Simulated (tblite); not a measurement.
Compound: C₂H₈PSi₂ (doublet state).
Numbering: `[CH2:1]=[CH:2][SiH2:3][SiH:4][PH2:5]` (hydrogens: H6, H7 on C1; H8 on C2; H9, H10 on Si3; H11 on Si4; H12, H13 on P5)

A start from a force field or distance geometry was refined with GFN2-xTB geometry optimisation, gas phase in tblite 0.8.0. Values at the start:

```json
{"coordinate": "C1=C2", "start": "1.333 Å"}
{"coordinate": "C1–H6", "start": "1.092 Å"}
{"coordinate": "C1–H7", "start": "1.093 Å"}
{"coordinate": "C2–Si3", "start": "1.842 Å"}
{"coordinate": "C2–H8", "start": "1.091 Å"}
{"coordinate": "Si3–Si4", "start": "2.290 Å"}
{"coordinate": "Si3–H9", "start": "1.490 Å"}
{"coordinate": "Si4–P5", "start": "2.219 Å"}
{"coordinate": "Si4–H11", "start": "1.490 Å"}
{"coordinate": "P5–H12", "start": "1.412 Å"}
{"coordinate": "C1–C2–Si3", "start": "126.0°"}
{"coordinate": "C2–Si3–Si4", "start": "110.5°"}
{"coordinate": "Si3–Si4–P5", "start": "112.2°"}
```

Task: How do these coordinates change at the GFN2-xTB level?

Result: 
| coordinate | GFN2-xTB (Å or °) | change |
| --- | --- | --- |
| C2–Si3 | 1.883 | +0.041 |
| Si3–Si4 | 2.324 | +0.034 |
| P5–H12 | 1.384 | -0.028 |
| Si4–P5 | 2.240 | +0.021 |
| Si3–H9 | 1.469 | -0.021 |
| C1–H6 | 1.079 | -0.013 |
| C1–H7 | 1.080 | -0.013 |
| C1=C2 | 1.324 | -0.009 |
| Si4–H11 | 1.482 | -0.008 |
| C2–H8 | 1.084 | -0.007 |
| C2–Si3–Si4 | 106.3 | -4.2 |
| C1–C2–Si3 | 124.1 | -1.9 |
| Si3–Si4–P5 | 113.8 | +1.6 |

The energy falls by 0.211 eV over 191 L-BFGS steps, the largest force on an atom goes from 1.13 to 0.010 eV/Å, and the atoms move by 1.207 Å rms after alignment. The bond that changes most is C2–Si3 (ends: carbon bonded to C, Si and H; silicon bonded to C, Si and 2 H), which lengthens by 0.041 Å. Bonds longer at the end by more than 0.005 Å: 3 of 12; shorter: 9. Among the dihedrals that turn most is Si3–Si4–P5–H13, from -71° to 153°. Rotational constants go from 4219, 1103, 966.4 to 3184, 1387, 1075 MHz.

The run took 2.3 s of wall time on one thread, Arm Neoverse N1 (aarch64), no GPU, shared host with 64 logical CPUs at a one-minute load of 61.

Its lowest GFN2-xTB frequency is 10 cm⁻¹, too small to tell a flat minimum from a shallow saddle.

One conformer stands for the species.

All values are computed, not measured.
